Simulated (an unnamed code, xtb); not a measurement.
**Relative energy of two isomers of C6H14S**

We compare I, `CC(C)SC(C)C`, a singlet, with II, `CC(C)C(C)(C)S`, a singlet. Both are isolated molecules in the gas phase, relaxed with PBE-D3(BJ)/def2-SVP, each in the lowest conformer that the search found.

I (Å):

| atom | x (Å) | y (Å) | z (Å) |
| --- | --- | --- | --- |
| C | -1.7932 | 0.6262 | 0.8931 |
| C | -0.5372 | 0.9567 | 1.6988 |
| C | -0.6072 | 0.4177 | 3.1294 |
| C | 1.1892 | 1.2966 | -0.5768 |
| C | 2.2052 | 0.5888 | -1.4760 |
| C | 1.6111 | 2.7264 | -0.2396 |
| S | 0.9897 | 0.2519 | 0.9338 |
| H | -2.6916 | 1.0740 | 1.3697 |
| H | -1.9395 | -0.4715 | 0.8342 |
| H | -1.7380 | 1.0176 | -0.1425 |
| H | -0.3986 | 2.0591 | 1.7394 |
| H | -1.5006 | 0.8205 | 3.6495 |
| H | -0.6868 | -0.6895 | 3.1308 |
| H | 0.2933 | 0.6973 | 3.7107 |
| H | 0.2044 | 1.3095 | -1.0928 |
| H | 1.8672 | -0.4322 | -1.7413 |
| H | 2.3569 | 1.1636 | -2.4128 |
| H | 3.1893 | 0.5040 | -0.9693 |
| H | 0.8729 | 3.2351 | 0.4123 |
| H | 2.5877 | 2.7297 | 0.2858 |
| H | 1.7096 | 3.3328 | -1.1655 |

II (Å):

```xyz
21

C    -1.7803    0.3948    1.3403
C    -1.2843   -0.2521    0.0408
C    -2.3855   -0.1859   -1.0253
C     0.0926    0.3068   -0.4451
C     1.1408    0.2472    0.6789
C     0.6184   -0.4743   -1.6571
S    -0.0154    2.1225   -0.8830
H    -1.1028    0.2080    2.1956
H    -1.8746    1.4927    1.2083
H    -2.7770   -0.0049    1.6152
H    -1.0847   -1.3305    0.2497
H    -3.3088   -0.6745   -0.6549
H    -2.6401    0.8688   -1.2588
H    -2.1021   -0.6909   -1.9695
H     0.8884    0.9144    1.5254
H     1.2108   -0.7894    1.0704
H     2.1383    0.5422    0.2984
H    -0.0597   -0.4054   -2.5298
H     0.7277   -1.5498   -1.3982
H     1.6083   -0.0881   -1.9683
H    -0.7023    1.9648   -2.0487
```

Q: Which of the two would you expect CCSD(T)/def2-SVP + ΔMP2/def2-TZVPP electronic energies to favour?

A: Structure II; the calculation gives E(II) − E(I) = −7.87 kJ/mol.

Level by level:

```tsv
level	geometry	E(II) − E(I) (kJ/mol)	departure from the last row (kJ/mol)	job, with rough time for the two
GFN2-xTB	GFN2-xTB	−12.83	−4.96	optimisation
HF/STO-3G	GFN2-xTB	+25.08	+32.96	single point, 0.52 s
r2SCAN-D4/def2-SVP	GFN2-xTB	−7.88	−0.01	single point, 3.7 s
PBE-D3(BJ)/def2-SVP	PBE-D3(BJ)/def2-SVP	−4.74	+3.13	optimisation, 26 s
HF/def2-SVP	PBE-D3(BJ)/def2-SVP	+2.09	+9.96	part of the CCSD(T) run
MP2/def2-SVP	PBE-D3(BJ)/def2-SVP	−17.00	−9.13	part of the CCSD(T) run
CCSD(T)/def2-SVP	PBE-D3(BJ)/def2-SVP	−16.34	−8.47	single point
CCSD(T)/def2-SVP + ΔMP2/def2-TZVPP	PBE-D3(BJ)/def2-SVP	−7.87		single point, 2 min
```

As drawn, II has 1 C–C, 1 S–H in place of 1 C–S, 1 C–H.

HF/STO-3G puts the two in the other order. HF/def2-SVP finds them nearly level. The largest departure from CCSD(T)/def2-SVP + ΔMP2/def2-TZVPP is that of HF/STO-3G, 32.96 kJ/mol. The last row adds to CCSD(T) the change of the MP2 difference between the two basis sets, here +8.47 kJ/mol.

With thermal terms from frequencies at re-optimised GFN2-xTB minima (ideal gas, soft modes damped towards free rotors, one conformer each, 298.15 K, 1 atm): the zero-point term adds −4.19 kJ/mol; ΔH is −13.02 and ΔG −10.72 kJ/mol.

Tabulated enthalpies of formation at 298 K are −142.0 kJ/mol for I (CRC Handbook of Chemistry and Physics) and −147.9 kJ/mol for II (CRC Handbook of Chemistry and Physics), a difference of −5.90 kJ/mol. Calculated less tabulated ΔH, with the same thermal term: GFN2-xTB −12.09, HF/STO-3G +25.83, r2SCAN-D4/def2-SVP −7.13, PBE-D3(BJ)/def2-SVP −4.00, HF/def2-SVP +2.84, MP2/def2-SVP −16.25, CCSD(T)/def2-SVP −15.59, CCSD(T)/def2-SVP + ΔMP2/def2-TZVPP −7.12 kJ/mol. Handbook values carry no stated uncertainty.

The correlated steps freeze 11 core orbitals. Programs: unnamed code, xtb 6.7.1; the last row on 4 threads of AMD EPYC 7R43 64-Core Processor (Zen 3) on a shared host.
